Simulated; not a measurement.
A set of 12 reactions (substitution), with CCSD(T)/CBS values in kJ/mol:

```json
{"reaction": "`C[C](O)([AlH2])[SiH3]` + `OCS` → `COCS` + `O[CH]([AlH2])[SiH3]`", "ΔE": "29.4"}
{"reaction": "`[SiH3]C1CO1` + H–F → `FC1CO1` + SiH₄", "ΔE": "47.0"}
{"reaction": "`[CH3][InH][Br]` + `N=CCl` → `C/N=C/Cl` + `[Br][InH2]`", "ΔE": "53.0"}
{"reaction": "`BOC(C)F` + `FCSS` → `CSSCF` + `BOCF`", "ΔE": "22.0"}
{"reaction": "`C[SiH2]C(N)F` + `C[NH][Ga]([Cl])[Cl]` → `C[N](C)[Ga]([Cl])[Cl]` + `NC(F)[SiH3]`", "ΔE": "69.2"}
{"reaction": "`O=CB(F)[SiH3]` + `OC[SiH2]S` → `O=COC[SiH2]S` + `FB[SiH3]`", "ΔE": "-46.6"}
{"reaction": "`CC[C@H](C)O[C@@H](C)CC` + HBr → `CCC(C)Br` + `CCC(C)O`", "ΔE": "-22.5"}
{"reaction": "`C=C=C(F)CC` + `[SiH3]NP` → `CCN([SiH3])P` + `C=C=CF`", "ΔE": "49.8"}
{"reaction": "`C=NC(=N)OC` + `[OH][Ti]([F])([Cl])[SeH]` → `C[Se][Ti]([OH])([F])[Cl]` + `C=NC(=N)O`", "ΔE": "-43.1"}
{"reaction": "`C=C(Cl)OCC` + `O[SiH](F)O[SiH2]F` → `CO[SiH](F)O[SiH2]F` + `C=C(Cl)OC`", "ΔE": "71.0"}
{"reaction": "`C[SiH](F)N[SiH3]` + `C=C[Si](N)(O)F` → `C=C[Si](N)(F)OC` + `F[SiH2]N[SiH3]`", "ΔE": "107.1"}
{"reaction": "`C#C[CH](O)[GeH3]` + `SS` → `C#CSS` + `O[CH2][GeH3]`", "ΔE": "18.8"}
```

Computed with an electronic-structure code on PBE0-D4/def2-TZVP structures; ΔE is electronic, products minus reactants. CBS: MP2 limit from def2 TZ/QZ plus the TZ coupled-cluster correction, frozen cores. This one scheme is used for every species. DFT in def2-TZVPP. B3LYP here is the variant with VWN-RPA as its local correlation; programs differ in this. Elements past krypton have def2 core potentials. For Br, Ga, Ge, In, Se, Ti outer-core shells are correlated without core-valence functions, which leaves a few kJ/mol of doubt a bond. Scalar relativity is left out up to krypton. Each species was taken in one conformer, which may not be the lowest.

Q: Give the mean, mean absolute and largest difference (level minus CCSD(T)/CBS, kJ/mol) for: PBE-D4, r2SCAN-D4, PBE0-D4, B3LYP-D4, ωB97X-V, B2PLYP, PBE, r2SCAN, B3LYP, MP2/def2-TZVPP, SCS-MP2/def2-TZVPP, MP2/def2-QZVPP, HF/CBS(def2), CCSD/CBS(def2). (Estimate.)

A: the program gave:
```
             level  mean  mean absolute  largest
            PBE-D4  -5.3            5.5    -14.3
         r2SCAN-D4  -3.5            6.0    -18.3
           PBE0-D4  -3.1            4.0    -12.0
          B3LYP-D4  -5.2            7.0    -15.8
           ωB97X-V  -3.3            6.6    -19.6
            B2PLYP  -4.0            5.2    -15.1
               PBE  -5.7            6.6    -19.2
            r2SCAN  -3.8            6.0    -19.6
             B3LYP  -5.6            7.9    -23.8
    MP2/def2-TZVPP  -0.5            2.9     -6.9
SCS-MP2/def2-TZVPP  -2.5            2.7     -6.2
    MP2/def2-QZVPP   0.3            4.1      8.0
      HF/CBS(def2)  -5.0           11.5    -31.9
    CCSD/CBS(def2)   0.6            1.5      2.7
```

The largest T1 diagnostic in the set is 0.023, for `[OH][Ti]([F])([Cl])[SeH]` (customary mark 0.02).

CCSD(T)/CBS is a level of theory with its own doubt, and the functionals carry their triple-zeta basis error, so these figures describe this set and don't rank the functionals.

Wall times of runs on species here (2 to 27 atoms): PBE-D4/def2-TZVPP single point (48 runs), 0.2 to 12 s each on 2 to 4 threads, plus one NVIDIA H100 GPU for 8 of the runs; B3LYP-D4/def2-TZVPP single point (48 runs), 0.25 to 16 s each on 2 to 4 threads, plus one NVIDIA H100 GPU for 8 of the runs; wB97X-V/def2-TZVPP single point (48 runs), 0.4 to 17 s each on 2 to 4 threads, plus one NVIDIA H100 GPU for 8 of the runs; CCSD(T)/def2-QZVPP single point (7 runs), 0.75 to 29 s each on 2 to 4 threads, plus one NVIDIA H100 GPU for 2 of the runs; PBE0-D4/def2-TZVP relaxation (48 runs), 0.76 s to 7.2 min each on 2 to 4 threads, plus one NVIDIA H100 GPU for 10 of the runs; PBE0-D4/def2-TZVP vibrational analysis (32 runs), 1.2 s to 3.8 min each on 2 to 4 threads, plus one NVIDIA H100 GPU for 2 of the runs. They ran on various AMD EPYC, Arm Neoverse and Intel Xeon processors (where recorded). Some hosts and some GPUs were shared, and the program was a development build.
